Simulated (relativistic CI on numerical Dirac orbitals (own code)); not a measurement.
# Energy levels of Fm⁵⁷⁺

Method of calculation: Dirac-Coulomb-Breit CI, KLI orbitals optimised for each configuration, a model potential for QED, unscaled Slater integrals (own radial code, finite nucleus).

Configuration list (outside the closed core [Ar] 3d10): 4s²4p⁶4d⁷, 4s²4p⁶4d⁶4f, 4s²4p⁵4d⁸, 4s²4p⁵4d⁷4f, 4s4p⁶4d⁸, 4s4p⁶4d⁷4f, 4s²4p⁶4d⁶5s, 4s²4p⁶4d⁵4f5s, 4s²4p⁶4d⁶5p, 4s²4p⁵4d⁷5s, 4s²4p⁶4d⁶5f, 4p⁶4d⁸4f, 4s²4p⁶4d⁵5s5p, 4s²4p⁶4d⁶6s, 4s4p⁶4d⁷5s, 4p⁶4d⁹, 4p⁵4d¹⁰, 4p⁵4d⁹4f, 4s²4p⁶4d⁵5s², 4s²4p⁶4d⁴4f5s², 4s²4p⁵4d⁵4f5s², 4s4p⁶4d⁵4f5s², 4p⁶4d⁸5s, 4p⁵4d⁹5s, 4p⁵4d⁸4f5s, 4p⁶4d⁷5s², 4p⁶4d⁶4f5s², 4p⁵4d⁸5s², 4p⁵4d⁷4f5s². Double excitations out of closed p, d and f shells are left out; levels of such configurations are missing from the list, as are those of other unlisted configurations, and high levels can miss mixing partners.

The lowest level is 4s²4p⁶4d⁷ ⁴F9/2, with 53 % of that term; Hund's rules for 4s²4p⁶4d⁷ give ⁴F with J = 9/2, in agreement.

```
No.  Configuration  Term     J  E (cm⁻¹)   %  Lifetime (s)
  1      4s²4p⁶4d⁷    ⁴F   9/2         0  53              
  2      4s²4p⁶4d⁷    ²P   3/2     65900  49              
  3      4s²4p⁶4d⁷    ²D   5/2    111175  52      1.37e-01
  4      4s²4p⁶4d⁷    ⁴F   7/2    679345  81      1.26e-07
  5      4s²4p⁶4d⁷    ⁴F   9/2    712019  40      2.28e-07
  6      4s²4p⁶4d⁷    ⁴P   3/2    731674  38      1.35e-07
  7      4s²4p⁶4d⁷    ⁴P   5/2    742041  56      2.34e-07
  8      4s²4p⁶4d⁷    ²P   1/2    748549  51      1.89e-07
  9      4s²4p⁶4d⁷    ²H  11/2    754760  99      2.63e-06
 10      4s²4p⁶4d⁷    ²F   7/2    794243  61      1.08e-06
 11      4s²4p⁶4d⁷    ²F   5/2    810520  56      5.31e-07
 12      4s²4p⁶4d⁷    ²D   3/2    913395  88      3.87e-07
 13      4s²4p⁶4d⁷    ⁴F   5/2   1395886  68      7.08e-08
 14      4s²4p⁶4d⁷    ⁴P   3/2   1416910  37      8.40e-08
 15      4s²4p⁶4d⁷    ²H   9/2   1441650  55      1.34e-07
 16      4s²4p⁶4d⁷    ⁴P   1/2   1447317  51      1.11e-07
 17      4s²4p⁶4d⁷    ²G   7/2   1454076  47      1.33e-07
 18      4s²4p⁶4d⁷    ²D   5/2   1583031  64      1.12e-07
 19      4s²4p⁶4d⁷    ²D   3/2   2150576  49      5.44e-08
 20      4d⁶(3F)4f   ⁴G°   9/2   2555917  22      1.46e-10
 21      4d⁶(3F)4f   ⁴F°   7/2   2588624  20      1.06e-10
 22      4d⁶(3F)4f   ⁴H°  11/2   2590260  21      6.08e-09
 23      4d⁶(3F)4f   ⁴D°   5/2   2608307  20      1.93e-10
 24      4d⁶(3P)4f   ⁴D°   3/2   2615009  26      8.75e-10
 25      4d⁶(3P)4f   ⁴D°   1/2   2616012  55      1.83e-10
 26      4d⁶(1D)4f   ²F°   5/2   2636151  23      2.49e-10
 27      4d⁶(3F)4f   ²I°  13/2   2637929  23      2.49e-06
 28      4d⁶(3F)4f   ⁴P°   3/2   2647911  17      1.09e-10
 29      4d⁶(1D)4f   ²H°   9/2   2662744  23      4.26e-09
 30      4d⁶(1D)4f   ²G°   7/2   2681508  20      1.82e-09
 31      4d⁶(1S)4f   ²F°   5/2   2772750  32      2.43e-10
 32      4d⁶(3F)4f   ⁴H°  13/2   2806838  39      2.15e-06
 33      4d⁶(3F)4f   ²F°   7/2   2809830  28      7.12e-11
 34      4d⁶(3F)4f   ⁴F°   9/2   2818703  22      2.56e-11
 35      4d⁶(3F)4f   ⁴I°  15/2   2831332  43      1.06e-05
 36      4d⁶(1G)4f   ²P°   1/2   2838855  27      9.36e-11
 37      4d⁶(3P)4f   ⁴G°  11/2   2849336  33      1.43e-10
 38      4d⁶(3P)4f   ²D°   3/2   2859471  29      1.05e-10
 39     4p⁵4d⁸(3F)   ²D°   5/2   2884747  28      3.74e-11
 40      4d⁶(3P)4f   ⁴F°   9/2   2887457  32      5.73e-11
 41     4p⁵4d⁸(3F)   ⁴G°  11/2   2919313  34      6.06e-12
 42     4p⁵4d⁸(1D)   ²F°   7/2   2945885  35      2.12e-11
 43     4p⁵4d⁸(3F)   ⁴G°  11/2   2970134  31      1.86e-12
 44    4s²4p⁶4d⁶4f   ²F°   5/2   2981204  16      7.25e-12
 45      4d⁶(1G)4f   ²D°   3/2   2989334  23      2.29e-12
```

Energies count from the lowest computed level; ° marks odd parity; lifetimes are radiative, by E1, M1, E2, M2, E3 decay to levels of this space only; some are left blank where a channel outside the calculation adds to the decay or the decay crosses a small, uncertain gap. Percentages are summed over parent terms; the parents shown are those of the largest component, closed shells are left out there.

The mean weight of the leading LS term, summed over parents, in these 45 levels is 40 %, and that of the leading jj configuration (from the same eigenvectors) 91 %, so jj coupling describes them better and the LS labels are nominal.

At this charge energies of transitions that change n are usually good to better than 1 %, and those within a shell (Δn = 0) to a few per cent.

LS names give the leading component of a level, which can be under half, so a name can repeat, a term be missing and a line seem to break the LS rules.

The run behind this took 20 s of wall time on one thread of Intel Xeon Platinum 8259CL (Skylake/Cascade Lake). The host was shared with other jobs, which can slow a run.
